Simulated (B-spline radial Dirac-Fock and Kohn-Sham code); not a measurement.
**Cm³⁺: scattering cross sections and density moments**

System: Cm³⁺, configuration [Rn] 5f5 6d2 (an excited configuration).

These are calculated numbers from an atomic code on a B-spline grid; the model is configuration-average Dirac-Fock orbitals.

| Quantity | Value |
| --- | --- |
| Sum of ⟨r⟩ | 49.05 bohr |
| Sum of ⟨r²⟩ | 55.81 bohr² |
| Sum of ⟨1/r⟩ | 849.36 per bohr |
| Langevin diamagnetic susceptibility | -44.2 × 10⁻⁶ cm³/mol |
| Lamb shielding (α²/3)Σ⟨1/r⟩ | 15080 ppm |

Coherent scattering is the Thomson cross section weighted by f₀², without anomalous dispersion; incoherent scattering is Klein-Nishina weighted by S. The Lamb formula is the non-relativistic shielding expression. Electron correlation is left out.

```
hν (keV)  coherent (b)  incoherent (b)  incoherent per electron (b)
       1          5596          0.8768                      0.00943
       2          5199           2.805                       0.0302
       5          3798           8.760                       0.0942
  8.0478          2814           13.57                        0.146
      30         695.5           30.21                        0.325
      50         338.3           35.31                        0.380
     500         6.299           26.05                        0.280
    1000         1.674           19.38                        0.208
```

Incoherent scattering overtakes coherent scattering between 50 and 500 keV.
